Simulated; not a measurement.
Question: All-electron atom: the hassium ion Hs4+ in [Rn] 5f14 6d4. All-electron calculation, Dirac Kohn-Sham, PBE, spin-unpolarised, spherical densities, finite nucleus; open shells fill j = l - 1/2 first; Fermi nuclear charge, rms radius 5.97 fm (estimated from 0.836 A^(1/3) + 0.57 fm). Program: a radial shooting solver on a logarithmic mesh with Libxc functionals. Some entries of the table are withheld. Estimate them.

| orbital | occ. | eigenvalue (eV) | <r^2> (bohr^2) |
|---|---|---|---|
| 1s1/2 | 2 | -173515.1 | 0.0001601 |
| 2s1/2 | 2 | -34664.10 | (1) |
| 2p1/2 | 2 | -33715.32 | 0.001497 |
| 2p3/2 | 4 | -24883.37 | 0.002647 |
| 3s1/2 | 2 | -9215.037 | 0.01503 |
| 3p1/2 | 2 | -8756.311 | (2) |
| 3p3/2 | 4 | -6639.111 | (3) |
| 3d3/2 | 4 | -5919.282 | 0.01409 |
| 3d5/2 | 6 | -5541.003 | 0.01562 |
| 4s1/2 | 2 | -2600.507 | 0.06781 |
| 4p1/2 | 2 | -2379.053 | 0.06607 |
| 4p3/2 | 4 | -1784.983 | 0.09053 |
| 4d3/2 | 4 | (4) | 0.08657 |
| 4d5/2 | 6 | (5) | 0.09368 |
| 4f5/2 | 6 | -884.0914 | 0.08149 |
| 4f7/2 | 8 | -855.2521 | 0.08465 |
| 5s1/2 | 2 | (6) | 0.2669 |
| 5p1/2 | 2 | -578.5450 | (7) |
| 5p3/2 | 4 | -413.9698 | (8) |
| 5d3/2 | 4 | -272.9721 | 0.4394 |
| 5d5/2 | 6 | -249.2124 | 0.4775 |
| 6s1/2 | 2 | -145.4860 | 1.174 |
| 6p1/2 | 2 | -112.8927 | 1.373 |
| 5f5/2 | 6 | -86.6516 | (9) |
| 5f7/2 | 8 | -82.1485 | (10) |
| 6p3/2 | 4 | -81.9006 | 2.007 |
| 6d3/2 | 4 | -45.1330 | 3.353 |
| 6d5/2 | 0 | -42.5180 | 3.702 |

Answer: 
(1) 2s1/2 <r^2> (bohr^2): 0.002289
(2) 3p1/2 <r^2> (bohr^2): 0.01319
(3) 3p3/2 <r^2> (bohr^2): 0.01917
(4) 4d3/2 eigenvalue (eV): -1438.916
(5) 4d5/2 eigenvalue (eV): -1339.299
(6) 5s1/2 eigenvalue (eV): -675.1742
(7) 5p1/2 <r^2> (bohr^2): 0.2790
(8) 5p3/2 <r^2> (bohr^2): 0.3808
(9) 5f5/2 <r^2> (bohr^2): 0.7346
(10) 5f7/2 <r^2> (bohr^2): 0.7732

Cost: the calculation behind this needed 0.16 s (wall time) on one thread (processor not recorded).
